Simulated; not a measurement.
Reactions of `NB([SiH3])CF`.

Calculated with an electronic-structure code (gas phase, PBE0-D4/def2-TZVP geometries, no zero-point term in ΔE). CCSD(T)/CBS adds triple-zeta CCSD(T) − MP2 to the extrapolated MP2 energy (def2 sets, frozen cores). Functionals use def2-TZVPP. Elements past krypton have def2 core potentials. For Ge, Mg, Sb outer-core shells are correlated without core-valence functions, which leaves a few kJ/mol of doubt a bond. Scalar relativity is left out up to krypton. Each species was taken in one conformer, which may not be the lowest.

```tsv
reaction	PBE0-D4 (kJ/mol)	HF/CBS(def2) (kJ/mol)
`NB([SiH3])CF` + `BB(C)Cl` → `BB(N)[SiH3]` + `CB(Cl)CF`	2	9
`NB([SiH3])CF` + `C[S][SbH2]` → `N[B]([SiH3])[SbH2]` + `CSCF`	66	79
`NB([SiH3])CF` + `[F][AlH][GeH3]` → `N[B]([SiH3])[GeH3]` + `F[CH2][AlH][F]`	65	70
`NB([SiH3])CF` + `C[O][Mg][OH]` → `C[O][Mg][O][SiH3]` + `NBCF`	-124	-174
`NB([SiH3])CF` + `NC(O)(F)F` → `OC(F)(F)N[SiH3]` + `NBCF`	-52	-80
```

Question: Give the CCSD(T)/CBS values in the same order. (An estimate is asked.)

Answer: The calculation gave: 6, 66, 59, -142, -63 kJ/mol.

Largest T1 diagnostic: 0.014, for `N[B]([SiH3])[SbH2]`.

Wall times of runs on species here: CCSD(T)/def2-TZVPP single point (15 runs), 2.1 s to 4 min each. They ran on 2 to 4 threads of various AMD EPYC, Arm Neoverse and Intel Xeon processors (where recorded), plus one NVIDIA H100 GPU for 2 of the runs. Some shared hosts and GPUs; development build.
